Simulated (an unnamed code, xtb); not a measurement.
One start relaxed at several levels (xtb for GFN2-xTB, else the unnamed code in def2-TZVP; the unnamed code runs restricted): [TiF(OH)2]+, start shape: pyramidal, angles summing to 284°.

```xyz
6

Ti     0.3869     0.9671     0.7666
F     -0.0821     1.5895    -1.3431
O     -1.5778    -0.2803     1.0320
H     -2.1277    -0.3534     0.2362
O      1.6893    -0.8730     0.1309
H      1.7113    -1.0499    -0.8226
```
Charge +1, spin multiplicity 1.

The start has about Cs symmetry, which a relaxation tends to keep; saddle points are then followed down their imaginary modes, and whether a run stops on one can hang on numerical noise. Bonds are judged by distance (1.2 times the sum of covalent radii, 1.32 for bridging hydrogen, 1.5 where pieces are held stiffly; atoms across a flat four-ring of two O, N, S or halogen bridges, and doubly bridged s-block atoms, are not joined).

```json
[
 {"level": "GFN2-xTB", "first stationary point": "minimum", "lowering from it (kcal/mol)": "0.0", "final structure": "same bonds, slightly pyramidal, close to trigonal planar", "point group": "Cs", "F–Ti bonds (Å)": "1.693", "O–Ti bonds (Å)": "1.655", "O–H bonds (Å)": "0.967", "lowest mode (cm⁻¹)": "51", "rough cost (core-s, shared machine)": "-"},
 {"level": "PBE", "first stationary point": "first-order saddle, 70i cm⁻¹", "lowering from it (kcal/mol)": "0.0", "final structure": "same bonds, pyramidal, angles summing to 337°", "point group": "C1", "F–Ti bonds (Å)": "1.733", "O–Ti bonds (Å)": "1.727 to 1.735", "O–H bonds (Å)": "0.977", "lowest mode (cm⁻¹)": "92", "rough cost (core-s, shared machine)": "300"},
 {"level": "PBE0", "first stationary point": "minimum", "lowering from it (kcal/mol)": "0.0", "final structure": "same bonds, pyramidal, angles summing to 342°", "point group": "Cs", "F–Ti bonds (Å)": "1.715", "O–Ti bonds (Å)": "1.709", "O–H bonds (Å)": "0.966", "lowest mode (cm⁻¹)": "69", "rough cost (core-s, shared machine)": "200"}
]
```
